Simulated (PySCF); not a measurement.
Several orderings of computed values.

Species are written as SMILES; each is one conformer at its optimised geometry, gas phase, non-relativistic unless stated; the electronic structure was computed with PySCF and density fitting.

Dipoles, sizes and rotational constants follow the conformer. The torsions of the flexible species, by atom-mapped SMILES:
- `[CH3:1][C:2]([CH3:3])([CH3:4])[CH:5]([SiH3:6])[SiH3:7]`: C1–C2–C5–Si6 46°
- `[CH3:1][CH:2]([CH3:3])[Si@H:4]([F:5])[NH:6][SiH2:7][CH2:8][F:9]`: C1–C2–Si4–F5 -65°, C2–Si4–N6–Si7 165°, Si4–N6–Si7–C8 20°, N6–Si7–C8–F9 58°
- `[CH3:1][CH:2]([CH3:3])[C@@H:4]([SiH3:5])[O:6][SiH2:7][SH:8]`: C1–C2–C4–Si5 71°, C2–C4–O6–Si7 59°, C4–O6–Si7–S8 174°, H–S8–Si7–O6 -22°
- `[Cl:1][CH2:2][SiH2:3][c:4]1[n:5][cH:6][cH:7][cH:8][c:9]1[Cl:10]`: Cl1–C2–Si3–C4 180°, C2–Si3–C4–N5 0°
- `[CH3:1][CH2:2][CH:3]([CH2:4][SiH3:5])[CH2:6][SiH3:7]`: C1–C2–C3–C4 -64°, C2–C3–C4–Si5 -59°, C2–C3–C6–Si7 56°
- `[CH2:1]=[C:2]1[CH2:3][N:4]([SiH2:5][CH3:6])[C:7]1=[CH2:8]`: C3–N4–Si5–C6 4°
- `[Cl:1][CH:2]([Cl:3])[SiH2:4][c:5]1[cH:6][cH:7][cH:8][cH:9][n:10]1`: Cl1–C2–Si4–C5 -66°, C2–Si4–C5–C6 135°
- `[CH3:1][C@@H:2]([CH2:3][CH:4]([F:5])[F:6])[NH:7][SiH2:8][SiH3:9]`: C1–C2–C3–C4 -175°, C2–C3–C4–F5 70°, C1–C2–N7–Si8 98°, C2–N7–Si8–Si9 178°
- `[CH2:1]=[CH:2][C@@H:3]([Cl:4])[C@@H:5]([Cl:6])[C@@H:7]1[CH2:8][SiH2:9]1`: C1–C2–C3–Cl4 120°, C2–C3–C5–Cl6 173°, C3–C5–C7–C8 169°
- `[CH2:1][CH+:2][O:3][CH:4]([F:5])[F:6]`: C1–C2–O3–C4 -179°, C2–O3–C4–F5 -106°

The conformers of `N#CC[C@@H]1CC[SiH2]C1` aren't listed.

(1) Rank by HOMO–LUMO gap, highest first (PBE0/pcSseg-1 at GFN2-xTB geometries).
A. `[SiH2](c1ncccc1Cl)CCl`
B. `CC(C)[C@@H]([SiH3])O[SiH2]S`
C. `CC(C)[Si@H](F)N[SiH2]CF`
D. `[SiH3]C(C(C)(C)C)[SiH3]`
E. `C(CC)(C[SiH3])C[SiH3]`

(2) Rank by HOMO energy, lowest first (PBE0/pcSseg-1 at GFN2-xTB geometries).
A. `CC(C)[C@@H]([SiH3])O[SiH2]S`
B. `C(C#N)[C@@H]1CC[SiH2]C1`
C. `C(C(C[SiH3])C[SiH3])C`
D. `CC(C)[Si@H](F)N[SiH2]CF`
E. `C=C1CN([SiH2]C)C1=C`
F. `ClC(Cl)[SiH2]c1ccccn1`

(3) Give the two extremes of that set in hartree.

(4) Rank by dipole moment, highest first (PBE0/pcSseg-1 at GFN2-xTB geometries).
A. `FC(F)C[C@@H](N[SiH2][SiH3])C`
B. `CC([C@H](O[SiH2]S)[SiH3])C`
C. `CC(C)(C)C([SiH3])[SiH3]`
D. `C=C1CN([SiH2]C)C1=C`

(5) Rank by smallest rotational constant, highest first (GFN2-xTB).
A. `n1cccc(Cl)c1[SiH2]CCl`
B. `C[C@@H](CC(F)F)N[SiH2][SiH3]`
C. `C=C[C@@H](Cl)[C@@H](Cl)[C@@H]1C[SiH2]1`
D. `[CH2][CH+]OC(F)F` [radical]
E. `CCC(C[SiH3])C[SiH3]`

(6) By how much do the two ends of that ranking differ?

Answers

(1) E (8.84 eV), D (8.66 eV), C (8.19 eV), B (7.37 eV), A (6.16 eV).

(2) B (-8.46 eV), C (-8.14 eV), D (-7.64 eV), F (-7.54 eV), A (-7.21 eV), E (-5.76 eV).

(3) `N#CC[C@@H]1CC[SiH2]C1`: -0.311 Eh; `C=C1CN([SiH2]C)C1=C`: -0.212 Eh.

(4) B (2.99 D), A (2.73 D), D (1.78 D), C (1.14 D).

(5) D (1.932 GHz), E (0.704 GHz), C (0.585 GHz), B (0.450 GHz), A (0.348 GHz).

(6) By 1.584 GHz, between `[CH2][CH+]OC(F)F` [charge +1 and doublet state] and `ClC[SiH2]c1ncccc1Cl`.

Timing: 11 timed runs behind this (inputs of 10 to 23 atoms) needed 20 to 99 s of wall time each (median 90 s), on one thread of various Arm Neoverse processors. The hosts were shared, so the times are rough.
